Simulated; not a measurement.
An input meant for [Fe(1,7-C2B9H11)2]2- (C4H22B18Fe²⁻) (charge -2, singlet).

```yaml
crystal:
  periodic: [false, false, false]
  atoms:
    - {symbol: B, position_ang: [0.019165, 0.018247, 3.930209]}
    - {symbol: B, position_ang: [1.115528, 1.023544, 2.953537]}
    - {symbol: B, position_ang: [-0.617773, 1.374230, 2.966992]}
    - {symbol: B, position_ang: [-0.286622, -1.475818, 2.995727]}
    - {symbol: B, position_ang: [0.280085, 1.426343, 1.419790]}
    - {symbol: B, position_ang: [-1.483679, -0.165595, 3.001611]}
    - {symbol: B, position_ang: [0.630326, -1.371458, 1.450024]}
    - {symbol: B, position_ang: [-1.126673, -1.022006, 1.465104]}
    - {symbol: B, position_ang: [1.320709, -0.731315, 2.982769]}
    - {symbol: B, position_ang: [0.016629, 0.000028, -3.930257]}
    - {symbol: B, position_ang: [1.475988, 0.300658, -2.957436]}
    - {symbol: B, position_ang: [0.744540, -1.309461, -2.967173]}
    - {symbol: B, position_ang: [-1.371018, 0.628783, -2.993231]}
    - {symbol: B, position_ang: [1.316559, -0.610491, -1.422183]}
    - {symbol: B, position_ang: [-1.010710, -1.108975, -2.997870]}
    - {symbol: B, position_ang: [-0.745536, 1.312609, -1.449859]}
    - {symbol: B, position_ang: [-1.491848, -0.315987, -1.461148]}
    - {symbol: B, position_ang: [0.174067, 1.495104, -2.985041]}
    - {symbol: C, position_ang: [-1.234048, 0.670390, 1.531753]}
    - {symbol: C, position_ang: [1.386267, 0.141633, 1.514164]}
    - {symbol: C, position_ang: [-0.183510, -1.394674, -1.529641]}
    - {symbol: C, position_ang: [0.923419, 1.038549, -1.517614]}
    - {symbol: Fe, position_ang: [-0.025432, -0.012982, 0.000033]}
    - {symbol: H, position_ang: [-2.121833, 1.183108, 1.151046]}
    - {symbol: H, position_ang: [2.399914, 0.269410, 1.120647]}
    - {symbol: H, position_ang: [0.035061, 0.054567, 5.142411]}
    - {symbol: H, position_ang: [1.968369, 1.768155, 3.381527]}
    - {symbol: H, position_ang: [-1.107506, 2.387455, 3.411436]}
    - {symbol: H, position_ang: [-0.498020, -2.537188, 3.544494]}
    - {symbol: H, position_ang: [0.511470, 2.523415, 0.970002]}
    - {symbol: H, position_ang: [-2.592409, -0.222629, 3.485142]}
    - {symbol: H, position_ang: [1.189732, -2.360335, 1.027106]}
    - {symbol: H, position_ang: [-2.030384, -1.724826, 1.073770]}
    - {symbol: H, position_ang: [2.330712, -1.211494, 3.447617]}
    - {symbol: H, position_ang: [-0.287312, -2.414055, -1.147451]}
    - {symbol: H, position_ang: [1.621821, 1.785597, -1.126703]}
    - {symbol: H, position_ang: [0.052511, -0.009835, -5.142538]}
    - {symbol: H, position_ang: [2.578059, 0.554948, -3.388402]}
    - {symbol: H, position_ang: [1.277580, -2.300552, -3.411695]}
    - {symbol: H, position_ang: [-2.356275, 1.078707, -3.540198]}
    - {symbol: H, position_ang: [2.342213, -1.065299, -0.974293]}
    - {symbol: H, position_ang: [-1.707716, -1.974620, -3.478678]}
    - {symbol: H, position_ang: [-1.218099, 2.345854, -1.027065]}
    - {symbol: H, position_ang: [-2.589939, -0.636062, -1.066756]}
    - {symbol: H, position_ang: [0.375646, 2.594356, -3.451701]}
basis:
  gaussian: {orbitals: def2-SVPD, fitting: {mean_field: def2-universal-jkfit}}
total_charge: -2
hamiltonian: {xc: {name: HF}}
correlation: {method: mp2, frozen_orbitals: {B: 9}}
scf: {omitted_lower_state_checks: [starts]}
```

```sh
$ dft run in.yaml --threads 2 --pin off --events-out ev --progress --plain --max-ram 22528MiB --backend cuda --devices 0, --max-vram 18GiB
```

Predict how the program answers.

The program refused the input. Frozen orbitals are typed for one element alone, and the program wants a count for each (the count typed has to fit that element's core, too).
```
Functional definition: HF
Error: "frozen_orbitals" has no count for C
```

Run time: the run behind this (45 atoms in its input) lasted 1 s of wall time on one NVIDIA H100 GPU, with 2 threads of AMD EPYC 7R13. The host and GPU were shared, so the time is rough. The program was a development build.
